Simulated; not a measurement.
Program: an electronic-structure code.

input.yaml

```yaml
crystal:
  periodic: [false, false, false]
  atoms:
    - { symbol: B, position_ang: [0.092561, -0.173116, -0.091938] }
    - { symbol: Cl, position_ang: [0.086014, -0.656279, 1.637495] }
    - { symbol: "N", position_ang: [1.280069, -0.248049, -0.794033] }
    - { symbol: H, position_ang: [2.159927, -0.513256, -0.375762] }
    - { symbol: H, position_ang: [1.342719, 0.029144, -1.761776] }
    - { symbol: H, position_ang: [-0.939269, 0.14597, -0.590609] }
    - { symbol: F, position_ang: [0.052297, 2.420318, 1.089046] }
    - { symbol: H, position_ang: [-0.030918, 1.723966, 1.708277] }
basis:
  gaussian: { orbitals: "6-31G*" }
hamiltonian:
  xc: pbe0
  dispersion: d4
neb:
  order_check: false
  images: 7
  f_tol: 0.03
  max_iterations: 8
  max_displacement: 0.5
  optimiser: fire
  final_atoms:
    - { symbol: H, position_ang: [-0.06144996, 0.92290386, 2.22411924] }
    - { symbol: F, position_ang: [0.05725769, 1.34676914, 0.36991838] }
    - { symbol: H, position_ang: [-0.94542023, 0.00414754, -1.04470422] }
    - { symbol: H, position_ang: [2.20187721, 0.30346298, -0.7015938] }
    - { symbol: H, position_ang: [1.41121402, -0.72769235, -1.79178412] }
    - { symbol: "N", position_ang: [1.32295057, -0.03296313, -1.06763351] }
    - { symbol: Cl, position_ang: [-0.0334809, 0.50036568, 3.44299788] }
    - { symbol: B, position_ang: [0.09045161, 0.4117043, -0.61061985] }
  initial_path: idpp
```

Run as:

```bash
$ dft run input.yaml --threads 1 --pin off --max-ram 2048MiB --backend cpu --events-out ev --progress --plain --runs-dir out
```

**Question.** Does this input run?

**Answer.** The input was rejected before any iteration.

```
Error: 6 input errors — fix all and re-run
  1. invalid value for `neb.final_atoms`: atom 0 is H but atom 0 of crystal.atoms is B — the final endpoint must list the same atoms in the same order
  2. invalid value for `neb.final_atoms`: atom 1 is F but atom 1 of crystal.atoms is Cl — the final endpoint must list the same atoms in the same order
  3. invalid value for `neb.final_atoms`: atom 2 is H but atom 2 of crystal.atoms is N — the final endpoint must list the same atoms in the same order
  4. invalid value for `neb.final_atoms`: atom 5 is N but atom 5 of crystal.atoms is H — the final endpoint must list the same atoms in the same order
  5. invalid value for `neb.final_atoms`: atom 6 is Cl but atom 6 of crystal.atoms is F — the final endpoint must list the same atoms in the same order
  6. invalid value for `neb.final_atoms`: atom 7 is B but atom 7 of crystal.atoms is H — the final endpoint must list the same atoms in the same order
```

Run time: the PBE0-D4/6-31G* path search behind this (8 atoms in its input) lasted 0.03 s of wall time on one thread of Arm Neoverse V1. The host was shared with other jobs. The program was a development build.
